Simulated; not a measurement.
Born–Oppenheimer molecular dynamics of F2H6OSi2 (11 atoms, charge 0, multiplicity 1). It starts at the highest image of a converged band. Of that band: Neighbouring images differ by up to 3.1 eV, so the band resolves the path poorly. A vibrational analysis at the climbing image gives one clearly imaginary mode, 1465i cm⁻¹: a first-order saddle point.

These are results of an electronic-structure code, RKS BHLYP-D4/def2-SVP, not measurements.

* ensemble: NVE (velocity Verlet)
* time step: 0.5 fs
* steps asked: 200
* starting velocities drawn for: 100 K
* seed: 5321

First frame:

```xyz
11
Properties=species:S:1:pos:R:3
Si 0.037 -0.109 0.128
H -0.454 0.146 1.741
F 1.484 0.300 -0.445
F -0.687 1.311 -0.087
O -0.966 -1.095 -0.683
H -0.690 -1.979 -0.905
Si 1.381 -2.126 1.099
H 0.672 -3.081 1.993
H 1.585 -2.809 -0.208
H 2.698 -1.791 1.686
H 0.198 -0.615 1.621
```

How far do the bonds stretch over the last three quarters of this one trajectory? (Pairs bonded in most of those frames.)


```csv
bond,mean (Å),spread (Å),shortest,longest
Si1–F3,1.624,0.013,1.60,1.64
Si1–F4,1.622,0.024,1.59,1.67
Si1–O5,1.641,0.016,1.61,1.67
Si1–Si7,2.315,0.048,2.23,2.42
H2–H11,0.761,0.021,0.73,0.79
O5–H6,0.957,0.010,0.94,0.98
Si7–H8,1.481,0.005,1.47,1.49
Si7–H9,1.486,0.012,1.46,1.51
Si7–H10,1.480,0.009,1.46,1.50
```

Mean temperature of the second half: 2177 K. The conserved energy stayed within 0.067 meV per atom of its start (net change 0.021 meV per atom), so the integration is sound. The kinetic energy rose, since the run started high on the potential surface and went downhill. It ends in pieces (F2H4OSi2 + H2), so much of that is their flight and rotation, not heat. A run of 0.1 ps of so small a system gives no equilibrium averages. The orbitals stay closed-shell, which can raise the energy where a bond breaks towards radicals; this wasn't checked here.

Time of the run: 4.8 min on 4 threads of Arm Neoverse V1, with other jobs on the host, peak memory 0.25 GiB.
